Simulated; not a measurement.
Species: Ho V. Configuration: [Kr] 4d10 4f9.5 5s1.5 5p6 (fractional occupations, a model configuration). Method: scalar-relativistic Kohn-Sham, LDA (Slater exchange, VWN5 correlation), spin-polarised, spherical densities, finite nucleus; open shells are filled with parallel spins first (spin-orbit coupling, left out, can overturn this in heavy ions); Fermi nuclear charge, rms radius 5.2022 fm; computed with a radial shooting solver on a logarithmic mesh with Libxc functionals.

Local quantities along the radius. ELF = 1/(1 + alpha^2) is the electron localisation function; alpha = (tau - tau_W)/tau_unif compares the Pauli kinetic energy density with that of the uniform gas (summed over spins). tau is taken from the large components.

```
   r/bohr * ELF (the largest magnitude, 0.999, reaches the edge; | marks zero)
0.0009991 |                                                      *
 0.001333 |                                                      *
 0.001777 |                                                      *
 0.002352 |                                                      *
 0.003137 |                                                      *
 0.004183 |                                                      *
  0.00558 |                                                      *
 0.007442 |                                                      *
 0.009926 |                                                     *
  0.01313 |                                                   *
  0.01752 |                                          *
  0.02336 |                         *
  0.03116 |                 *
  0.04156 |                          *
  0.05543 |                                      *
  0.07334 |                                      *
  0.09782 |                      *
   0.1305 |                     *
    0.174 |                                     *
   0.2321 |                                    *
   0.3096 |             *
   0.4129 |                           *
   0.5463 |                                       *
   0.7286 |                           *
   0.9718 |                 *
    1.296 |                             *
    1.729 |                               *
    2.306 |             *
    3.051 |*
    4.069 *
```

On this mesh the ELF has minima near r = 0.031, 0.11, 0.31, 0.97 bohr, which separate the shells, and maxima near 0.064 (0.74), 0.20 (0.74), 0.55 (0.72), 1.5 (0.62).

Timing: the run behind this needed 0.35 s of wall time on one thread of Arm Neoverse N1. The host was shared with other jobs, which can slow a run.
